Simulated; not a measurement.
A set of 12 reactions (ligand exchange), with CCSD(T)/CBS values in kJ/mol:

```
                                                                             reaction      ΔE
                                 `C[SiH2]N[SiH2]F` + CH₃OH → `CO[SiH2]N[SiH2]F` + CH₄  -108.9
       `N[SiH2][Si](N)(O)O` + `O[SiH2][SiH3]` → `N[SiH2]O[SiH2][SiH3]` + `N[SiH](O)O`  -148.3
                        `FB(F)[Si](Cl)(Cl)Cl` + `C=CS` → `C=CS[Si](Cl)(Cl)Cl` + `FBF`   -86.1
                    `[AlH2][NH][Si]1(Cl)CO1` + `BN` → `B[NH][AlH2]` + `N[Si]1(Cl)CO1`    25.4
   `[SiH3][O][Mg][O][SiH3]` + `C[SiH](N)O` → `C[SiH](N)O[SiH3]` + `[OH][Mg][O][SiH3]`    18.4
                                    `[CH3][InH][Cl]` + CH₃OH → `C[O][InH][CH3]` + HCl    96.4
`F[Si](F)(Cl)[SiH2]Cl` + `[NH2][GeH2][Cl]` → `Cl[SiH2][NH][GeH2][Cl]` + `F[SiH](F)Cl`   -85.7
                        `[OH][GeH2][CH2][SiH3]` + H₂S → `[SiH3][CH2][GeH2][SH]` + H₂O   -24.5
                                          `N[SiH2]CCl` + CH₃NH₂ → `CN[SiH2]CCl` + NH₃    -3.8
                                        `C[Si](C)(F)BF` + H₂S → `C[Si](C)(F)S` + `BF`  -102.4
                            `O[SiH2][SiH]([SiH3])S` + H–F → `O[SiH2][SiH](F)S` + SiH₄  -120.8
                                            `[SeH][InH2]` + PH₃ → `P[SeH]` + `[InH3]`   114.6
```

Isolated molecules relaxed with PBE0-D4/def2-TZVP; ΔE leaves out vibrations. CCSD(T)/CBS adds triple-zeta CCSD(T) − MP2 to the extrapolated MP2 energy (def2 sets, frozen cores). This one scheme is used for every species. Functionals use def2-TZVPP. B3LYP here is the variant with VWN-RPA as its local correlation; programs differ in this. Elements past krypton have def2 core potentials. For Ge, In, Mg, Se outer-core shells are correlated without core-valence functions, which leaves a few kJ/mol of doubt a bond. Scalar relativity is left out up to krypton. Each species was taken in one conformer, which may not be the lowest.

(1) Give the mean, mean absolute and largest difference (level minus CCSD(T)/CBS, kJ/mol) for: PBE-D4, PBE0-D4, B3LYP-D4, ωB97M-V, PBE, r2SCAN, PBE0, MP2/def2-TZVPP, SCS-MP2/def2-TZVPP, CCSD/def2-TZVPP, HF/def2-QZVPP, MP2/def2-QZVPP, SCS-MP2/def2-QZVPP, MP2/CBS(def2). (Estimate.)

The largest T1 diagnostic in the set is 0.015, for `C[O][InH][CH3]` (customary mark 0.02).

CCSD(T)/CBS is a level of theory with its own doubt, and the functionals carry their triple-zeta basis error, so these figures describe this set and don't rank the functionals.

Answers

(1) The program gave:
```
             level  mean  mean absolute  largest
            PBE-D4   6.8           10.3     27.6
           PBE0-D4   4.8            7.9     17.8
          B3LYP-D4  -0.1            4.3      9.3
           ωB97M-V  -1.3            3.6    -10.3
               PBE   8.4           10.2     29.1
            r2SCAN   1.7            4.2     10.4
              PBE0   6.2            8.1     18.1
    MP2/def2-TZVPP  -3.8            4.2    -10.5
SCS-MP2/def2-TZVPP  -3.4            4.8    -12.5
   CCSD/def2-TZVPP   0.2            3.5      8.0
     HF/def2-QZVPP  -3.2           14.2    -38.7
    MP2/def2-QZVPP  -4.2            4.5    -13.0
SCS-MP2/def2-QZVPP  -3.7            4.8    -12.4
     MP2/CBS(def2)  -4.0            4.8    -15.0
```

Wall-clock times of runs on species here (2 to 14 atoms): PBE-D4/def2-TZVPP single point (46 runs), 0.2 to 6.5 s each on 2 to 4 threads, plus one NVIDIA H100 GPU for 7 of the runs; B3LYP-D4/def2-TZVPP single point (46 runs), 0.25 to 12 s each on 2 to 4 threads, plus one NVIDIA H100 GPU for 7 of the runs; wB97M-V/def2-TZVPP single point (46 runs), 0.55 to 25 s each on 2 to 4 threads, plus one NVIDIA H100 GPU for 7 of the runs; CCSD(T)/def2-QZVPP single point (16 runs), 0.75 s to 5.6 min each on 2 to 4 threads, plus one NVIDIA H100 GPU for 2 of the runs; MP2/def2-QZVPP single point (30 runs), 3.5 to 41 s each on 2 to 4 threads, plus one NVIDIA H100 GPU for 7 of the runs; PBE0-D4/def2-TZVP vibrational analysis (31 runs), 0.8 s to 4.8 min each on 2 to 4 threads. They ran on various AMD EPYC, Arm Neoverse and Intel Xeon processors (where recorded). Some hosts and some GPUs were shared, so the times are rough. The program was a development build.
